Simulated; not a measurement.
Results of a calculation; reference values are marked as such.
Species: Hs IV. Configuration: [Rn] 5f14 6d4 7s1. Code: a radial shooting solver on a logarithmic mesh with Libxc functionals. Model: scalar-relativistic Kohn-Sham, LDA (Slater exchange, VWN5 correlation), spin-polarised, spherical densities, finite nucleus; open shells are filled with parallel spins first (spin-orbit coupling, left out, can overturn this in heavy ions); Fermi nuclear charge, rms radius 5.97 fm (estimated from 0.836 A^(1/3) + 0.57 fm).

Normalised radial functions P(r) = r R(r), r in bohr:

```
   r/bohr * 5f up, o 6d up, + 6d down (the largest magnitude, 1.23, reaches the edge; | marks zero, & curves that meet)
 0.001367                             &
 0.001853                             &
 0.002531                             &
  0.00343                             &
 0.004686                             &
 0.006351                             &
 0.008676                             &
  0.01176                             &
  0.01594                             *&
  0.02177                             *&
   0.0295                             * &
  0.04031                             |* &
  0.05463                             | * &
  0.07463                             |   &*
   0.1011                             |  &     *
   0.1382                           & |            *
   0.1873                       &     |              *
   0.2558                        &    |        *
   0.3467                         *   | &
   0.4737         *                   |        &
    0.642  *                          |     &
    0.877      *                +o    |
    1.189             & *             |
    1.624          o+           *     |
    2.201               &           * |
    3.007                      &      *
    4.075                           & *
    5.567                             &
    7.544                             &
```

5f up: eigenvalue -75.255 eV, 1 radial node at r = 0.321 bohr, <r> = 0.802 bohr, 90 % of the charge inside 1.23 bohr. 6d up: eigenvalue -35.533 eV, 3 radial nodes at r = 0.124, 0.320, 0.766 bohr, <r> = 1.80 bohr, 90 % of the charge inside 2.65 bohr. 6d down (empty): eigenvalue -32.532 eV, 3 radial nodes at r = 0.124, 0.319, 0.765 bohr, <r> = 1.80 bohr, 90 % of the charge inside 2.68 bohr.

Run time: the calculation behind this took 0.38 s (wall time) on one thread (processor not recorded).
